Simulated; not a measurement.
Isomers of C$_{2}$H$_{10}$GeOSi, relaxed with PBE0-D4/def2-TZVP; electronic energies, one conformer each and not always the lowest. Functionals use def2-TZVPP; CBS adds triple-zeta CCSD(T) − MP2 to the MP2 limit of def2-TZVPP and def2-QZVPP.

Outer-core shells of Ge are correlated without core-valence functions. Scalar relativity is left out up to krypton. Spin–orbit coupling is left out.

Problem. Order them by energy at frozen-core CCSD(T)/CBS, lowest first. (Estimate.)
A. `C[O][GeH]([CH3])[SiH3]`
B. `CO[SiH](C)[GeH3]`
C. `C[SiH2][O][GeH2][CH3]`

Solution. C (0.0 kcal/mol), B (28.1 kcal/mol), A (45.9 kcal/mol).

Problem. How do MP2/CBS(def2), B2PLYP, r2SCAN-D4, PBE0-D4 place them (kcal/mol, against `C[SiH2][O][GeH2][CH3]`)? (Estimate.)

Solution. The program gave:
| isomer | MP2/CBS(def2) | B2PLYP | r2SCAN-D4 | PBE0-D4 |
| --- | --- | --- | --- | --- |
| `C[O][GeH]([CH3])[SiH3]` | 48.6 | 45.6 | 44.5 | 42.1 |
| `CO[SiH](C)[GeH3]` | 30.6 | 28.1 | 25.9 | 24.0 |

Wall-clock times of runs on species here: PBE0-D4/def2-TZVP vibrational analysis (2 runs), 3 to 4.6 min each. They ran on 2 to 8 threads of Arm Neoverse V2 (where recorded), plus one NVIDIA H100 GPU for one of the runs. Some shared hosts and GPUs; development build.
